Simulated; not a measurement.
H$_{2}$F$_{4}$Ga$_{2}$, singlet, at the geometry of the source list; the program with PBE0/pcseg-1.

The input:
Input:
```yaml
crystal:
  periodic: [false, false, false]
  atoms:
    - {symbol: Ga, position_ang: [1.26510000, 0.00000000, 0.00000000]}
    - {symbol: Ga, position_ang: [-1.26510000, 0.00000000, -0.00000000]}
    - {symbol: H, position_ang: [-0.00000000, 1.33270000, -0.00000000]}
    - {symbol: F, position_ang: [2.08290000, -0.00000000, 1.52740000]}
    - {symbol: F, position_ang: [2.08290000, -0.00000000, -1.52740000]}
    - {symbol: H, position_ang: [-0.00000000, -1.33270000, -0.00000000]}
    - {symbol: F, position_ang: [-2.08290000, -0.00000000, 1.52740000]}
    - {symbol: F, position_ang: [-2.08290000, -0.00000000, -1.52740000]}
basis:
  gaussian:
    orbitals: pcseg-1.json
hamiltonian:
  xc: pbe0
```
The basis file holds pcseg-1 in the JSON format of the Basis Set Exchange.

What the program printed (banner, timings and long lists left out):

```
Functional definition: PBE0
1095 factors; integrals over basis functions are off by at most 3.8e-4 eV
mean field evaluation 1: about -115613.7817 eV, gradient 6.8e1 eV
mean field evaluation 2: about -115592.9992 eV, gradient 1.3e2 eV
mean field evaluation 4: about -115621.3744 eV, gradient 7.7e-1 eV
mean field evaluation 8: about -115621.4484 eV, gradient 1.3e-1 eV
mean field evaluation 16: about -115621.4484 eV, gradient 3.4e-5 eV
mean field -115621.44841338 eV, -4249.0098581592 hartree, gradient 6.4e-6 eV, S^2 0.000000; 0 other end points of the search recorded, 0 dependent functions left out
reference -115621.44844888 eV, -4249.0098594636 hartree; 50, 50 occupied and 70, 70 virtual orbitals, 1095 factors
Total energy: -115621.44844888 eV, -4249.0098594636 hartree
```
